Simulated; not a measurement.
Re64+, configuration [Ne] 3s1 (the NIST ground configuration). All-electron calculation, Dirac Kohn-Sham, PBE, spin-unpolarised, spherical densities, point nucleus. Program: a radial shooting solver on a logarithmic mesh with Libxc functionals.

Normalised radial functions P(r) = r R(r) (large component), r in bohr:

| r | 1s1/2 | 2p3/2 | 3s1/2 |
|---|---|---|---|
| 0.001417 | 2.3293 | 0.0224 | 0.4642 |
| 0.001759 | 2.7203 | 0.0335 | 0.5396 |
| 0.002183 | 3.1573 | 0.0500 | 0.6224 |
| 0.002688 | 3.6183 | 0.0732 | 0.7075 |
| 0.003336 | 4.1299 | 0.1083 | 0.7984 |
| 0.00414 | 4.6594 | 0.1593 | 0.8865 |
| 0.005138 | 5.1812 | 0.2326 | 0.9634 |
| 0.006377 | 5.6592 | 0.3367 | 1.0173 |
| 0.007851 | 6.0334 | 0.4757 | 1.0325 |
| 0.009744 | 6.2772 | 0.6723 | 0.9905 |
| 0.01209 | 6.3134 | 0.9345 | 0.8675 |
| 0.01501 | 6.0889 | 1.2727 | 0.6415 |
| 0.01863 | 5.5749 | 1.6901 | 0.2987 |
| 0.02312 | 4.7860 | 2.1757 | -0.1557 |
| 0.02846 | 3.8329 | 2.6764 | -0.6633 |
| 0.03533 | 2.7640 | 3.1693 | -1.1809 |
| 0.04384 | 1.7656 | 3.5429 | -1.5544 |
| 0.05441 | 0.9706 | 3.6887 | -1.6145 |
| 0.06753 | 0.4431 | 3.5187 | -1.2140 |
| 0.08382 | 0.1607 | 3.0131 | -0.3194 |
| 0.1032 | 0.0462 | 2.2888 | 0.8509 |
| 0.1281 | 0.0090 | 1.4648 | 2.0122 |
| 0.159 | 0.0011 | 0.7658 | 2.6629 |
| 0.1973 | 0.0001 | 0.3114 | 2.5435 |
| 0.2448 | 0.0000 | 0.0927 | 1.8135 |
| 0.3039 | 0.0000 | 0.0188 | 0.9460 |
| 0.3741 | 0.0000 | 0.0026 | 0.3595 |
| 0.4643 | 0.0000 | 0.0002 | 0.0864 |
| 0.5763 | 0.0000 | 0.0000 | 0.0123 |

1s1/2: eigenvalue -77204 eV, 0 radial nodes, <r> = 0.0180 bohr, 90 % of the charge inside 0.0328 bohr. 2p3/2: eigenvalue -15765.6 eV, 0 radial nodes, <r> = 0.0691 bohr, 90 % of the charge inside 0.112 bohr. 3s1/2: eigenvalue -7321.2 eV, 2 radial nodes at r = 0.0216, 0.0890 bohr, <r> = 0.179 bohr, 90 % of the charge inside 0.261 bohr.

Cost: the calculation behind this took 0.07 s of wall time on one thread of Arm Neoverse N1. The host was shared with other jobs, which can slow a run.
